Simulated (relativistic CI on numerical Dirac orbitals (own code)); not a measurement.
Inner-shell lines of Bi51+

Computed by Dirac-Coulomb-Breit CI, separate exchange-only KLI orbitals for each configuration, model QED, unscaled Slater integrals (own radial code, finite nucleus).

CI space (outside the closed core 2s2 2p6 3s2 3p6 3d10): 1s2.4s2.4p2, 1s.4s2.4p3, 1s.4s2.4p2.5p, 1s.4s.4p3.5p, 1s.4s.4p4, 1s2.4s.4p3. Levels of other configurations are missing.

The table holds the strongest lines. The upper levels have an inner-shell vacancy. Auger decay, open to those above the ionisation limit, is not computed, and radiative decays to configurations outside the model are missing too. Absolute energies can be off by a few tenths of a per cent, so close lines can change order. LS names give the leading component, which can be well under half, for lower levels too. Brackets number the levels in order of energy.

```tsv
λ (Å)	Upper	Lower	A (s⁻¹)	gA (s⁻¹)
0.137414	1s.4s2.4p3 3P°_2 [16]	1s2.4s2.4p2 1D_2 [3]	7.67e+14	3.83e+15
0.137411	1s.4s2.4p3 5S°_2 [18]	1s2.4s2.4p2 3P_2 [6]	6.97e+14	3.49e+15
0.137408	1s.4s2.4p3 1P°_1 [17]	1s2.4s2.4p2 1D_2 [3]	1.37e+15	4.12e+15
0.137406	1s.4s2.4p3 3P°_2 [16]	1s2.4s2.4p2 3P_1 [2]	7.80e+14	3.90e+15
0.137406	1s.4s2.4p3 3S°_1 [19]	1s2.4s2.4p2 3P_2 [6]	1.10e+15	3.31e+15
0.137403	1s.4s2.4p3 3D°_3 [20]	1s2.4s2.4p2 3P_2 [6]	1.04e+15	7.31e+15
0.137144	1s.4s.4p4 5P_3 [24]	1s2.4s.4p3 3P°_2 [4]	6.78e+14	4.75e+15
0.137141	1s.4s2.4p3 5S°_2 [18]	1s2.4s2.4p2 1D_2 [3]	5.18e+14	2.59e+15
0.137137	1s.4s2.4p3 1P°_1 [17]	1s2.4s2.4p2 3P_0 [1]	2.28e+15	6.83e+15
0.137133	1s.4s2.4p3 3D°_3 [20]	1s2.4s2.4p2 1D_2 [3]	6.06e+14	4.24e+15
0.137129	1s.4s.4p4 3D_1 [27]	1s2.4s.4p3 3D°_1 [5]	3.00e+15	9.00e+15
0.137128	1s.4s2.4p3 3S°_1 [19]	1s2.4s2.4p2 3P_1 [2]	2.81e+15	8.43e+15
0.137127	1s.4s.4p4 3P_2 [25]	1s2.4s.4p3 3P°_2 [4]	2.97e+15	1.48e+16
0.137122	1s.4s2.4p3 1D°_2 [21]	1s2.4s2.4p2 1D_2 [3]	2.59e+15	1.29e+16
0.137117	1s.4s2.4p3 3P°_1 [22]	1s2.4s2.4p2 1D_2 [3]	1.43e+15	4.29e+15
0.137113	1s.4s2.4p3 1D°_2 [21]	1s2.4s2.4p2 3P_1 [2]	5.74e+14	2.87e+15
0.137112	1s.4s2.4p3 3P°_2 [30]	1s2.4s2.4p2 3P_2 [6]	1.77e+15	8.84e+15
0.137108	1s.4s.4p4 3S_1 [26]	1s2.4s.4p3 3P°_2 [4]	1.45e+15	4.36e+15
0.137106	1s.4s2.4p3 1P°_1 [31]	1s2.4s2.4p2 3P_2 [6]	2.79e+15	8.37e+15
0.135523	1s.4s.4p3.5p 3D_3 [69]	1s2.4s.4p3 3P°_2 [4]	4.54e+14	3.18e+15
0.135512	1s.4s2.4p2.5p 3D°_3 [49]	1s2.4s2.4p2 1D_2 [3]	4.61e+14	3.23e+15
0.135491	1s.4s2.4p2.5p 3D°_3 [78]	1s2.4s2.4p2 3P_2 [6]	4.70e+14	3.29e+15
0.135393	1s.4s.4p3.5p 3P_2 [79]	1s2.4s.4p3 3P°_2 [4]	5.27e+14	2.63e+15
0.135391	1s.4s.4p3.5p 5P_3 [81]	1s2.4s.4p3 3P°_2 [4]	5.65e+14	3.96e+15
0.135388	1s.4s2.4p2.5p 3D°_1 [45]	1s2.4s2.4p2 3P_0 [1]	1.07e+15	3.20e+15
0.135387	1s.4s.4p3.5p 3P_2 [90]	1s2.4s.4p3 3D°_1 [5]	5.29e+14	2.65e+15
0.135386	1s.4s.4p3.5p 3P_1 [83]	1s2.4s.4p3 3P°_2 [4]	1.03e+15	3.10e+15
0.135381	1s.4s.4p3.5p 5P_3 [84]	1s2.4s.4p3 3P°_2 [4]	4.62e+14	3.23e+15
0.135378	1s.4s2.4p2.5p 3D°_2 [56]	1s2.4s2.4p2 3P_1 [2]	5.42e+14	2.71e+15
0.135377	1s.4s2.4p2.5p 3D°_3 [62]	1s2.4s2.4p2 1D_2 [3]	4.51e+14	3.15e+15
0.135373	1s.4s2.4p2.5p 3D°_1 [60]	1s2.4s2.4p2 3P_1 [2]	8.61e+14	2.58e+15
0.135372	1s.4s2.4p2.5p 3F°_3 [64]	1s2.4s2.4p2 1D_2 [3]	5.91e+14	4.14e+15
0.135367	1s.4s2.4p2.5p 3D°_2 [65]	1s2.4s2.4p2 1D_2 [3]	5.17e+14	2.59e+15
0.135363	1s.4s2.4p2.5p 3P°_2 [99]	1s2.4s2.4p2 3P_2 [6]	8.68e+14	4.34e+15
0.135361	1s.4s2.4p2.5p 3D°_3 [101]	1s2.4s2.4p2 3P_2 [6]	7.96e+14	5.57e+15
```

The calculation behind this took 0.51 s of wall time on one thread (processor not recorded).
